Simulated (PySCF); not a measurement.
C₃H₆BN₃, SMILES C#C/C=N/B(N)N.

The structure is a stationary point at B3LYP-D3(BJ)/def2-SVP. The structure was generated by enumeration; whether it is a known compound was not checked. Other conformers were not sampled.

Vertical ionisation energy (IE) and electron affinity (EA) in eV. Rows of orbital energies are one-electron estimates. Where ΔSCF, EOM or ADC give a negative EA the extra electron is unbound and the value depends on the basis.

```json
[
 {"level": "−ε(HOMO), −ε(LUMO), B3LYP/def2-TZVP (PySCF)", "IE": "6.73", "EA": "1.56"},
 {"level": "−ε(HOMO), −ε(LUMO), PBE/def2-TZVP (PySCF)", "IE": "5.53", "EA": "2.31"}
]
```
